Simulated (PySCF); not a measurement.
Work out the structure from these simulated measurements.

Formula: C5H9F3N2.

* Rotational structure: rotational constants A, B, C: 3.238, 0.473, 0.455 GHz [PBE0-D3(BJ)/def2-SVP]
* UV, first state: lowest singlet excitation: 5.68 eV (218 nm, f = 0.389) [TDDFT CAM-B3LYP/def2-SVPD]
* Dipole: 4.69 D [CAM-B3LYP/def2-SVPD]
* Polarisability: 86.6 au [CAM-B3LYP/def2-SVPD]
* Valence photoelectron: vertical ionisation energy: 8.90 eV [ΔSCF CAM-B3LYP/def2-SVPD]
* Triplet: lowest triplet excitation (Tamm–Dancoff): 3.48 eV [TDA CAM-B3LYP/def2-SVPD]
* 13C NMR: chemical shifts (computed TMS as zero) by class: 126.8 (1 C), 118.3 (1 C), 54.6 (1 C), 27.4 (1 C), 12.3 (1 C) ppm [GIAO PBE0/pcSseg-1]

Electronic properties: PySCF, gas phase, density fitting. Levels stand in brackets. One conformer (not necessarily the lowest) at the PBE0-D3(BJ)/def2-SVP geometry, without solvent, vibrations or thermal averaging. NMR values are class means; diastereotopic atoms form classes of their own.

Question: Propose a structure and show how it fits.

Answer: Numbering: `[CH3:1][CH2:2][CH2:3][NH:4]/[N:5]=[CH:6]/[C:7]([F:8])([F:9])[F:10]`. Its formula, C5H9F3N2, gives 1 degree of unsaturation: 0 rings and 1 π bond in the structure found. 5 carbons fall into 5 classes; from least to most shielded: CF3 carbon [C7] (126.8 ppm), C=N carbon [C6] (118.3 ppm), sp3 carbon bound to nitrogen [C3] (54.6 ppm), chain CH2 carbon [C2] (27.4 ppm), methyl carbon [C1] (12.3 ppm). The first electron is taken from the HOMO, whose largest Löwdin shares are 0.38 on the nitrogen bonded to C, N and H, 0.24 on the C=N carbon, 0.14 on the C=N nitrogen and 0.06 on the sp3 carbon bound to nitrogen. The optimised geometry has point group C1 and is an asymmetric top. Structure: `CCCN/N=C/C(F)(F)F`. The assignments are read from this structure; whether some other isomer fits the data as well wasn't checked.

Shape of the structure used: `[CH3:1][CH2:2][CH2:3][NH:4]/[N:5]=[CH:6]/[C:7]([F:8])([F:9])[F:10]`: C1–C2–C3–N4 179°, C2–C3–N4–N5 -79°, C3–N4–N5–C6 167°, N5–C6–C7–F8 -115°.

Wall time of the runs with 19 atoms in the input: PBE0/pcSseg-1 NMR shielding, 27 s; TDDFT CAM-B3LYP/def2-SVPD, 1.8 min; PBE0-D3(BJ)/def2-SVP geometry optimisation, 3.3 min. They ran on one thread of AMD EPYC 9R45. This isn't a like-for-like benchmark. The hosts were shared with other jobs.
